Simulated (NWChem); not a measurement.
|  | SMILES | formula | geometry optimised at |
|---|---|---|---|
| A | [GeH]([F])([F])[F] | GeHF3 | PBE0/def2-SVP |
| B | [F][ZrH]([F])[F] | ZrHF3 | PBE0/def2-SVP |
| C | [Cl][ZrH3] | ZrH3Cl | PBE0/def2-SVP |
| D | [F][TiH]([F])[F] | TiHF3 | PBE0/def2-SVP |

Problem. Rank by vertical ionisation energy (ΔSCF), lowest first, as NWChem gives it at CAM-B3LYP/def2-SVP; def2 core potentials past Kr.

Solution. C (11.08 eV), B (11.77 eV), D (12.41 eV), A (14.11 eV)
